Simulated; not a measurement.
Values are calculated unless marked as measured or tabulated.
Task: The lawrencium ion Lr+, [Rn] 5f14 7s2. Level of theory: non-relativistic Kohn-Sham, exchange-only B88, spin-polarised, spherical densities, point nucleus (a radial shooting solver on a logarithmic mesh with Libxc functionals). Every spin shell is full or empty, so the densities are truly spherical. Functionals are evaluated on that one density, not self-consistently. Rank these orbital-free kinetic functionals by their error against the exact value of the orbitals, and give that value: Thomas-Fermi, von Weizsacker, TF + vW, TF + vW/9, LC94, APBEK, revAPBEK, Thakkar, LKT, PG1, DePristo-Kress.

Result: Exact: 33558.1 hartree. From best to worst, with 100 (|E| - |E exact|)/|E exact| (equal figures are ties): LC94 +0.04, APBEK +0.06, revAPBEK +0.18, DePristo-Kress -0.19, TF + vW/9 -0.63, Thakkar -0.84, Thomas-Fermi -4.24, PG1 +11.26, LKT +14.48, TF + vW +28.26, von Weizsacker -67.50.

The run behind this needed 0.36 s on one thread (processor not recorded).
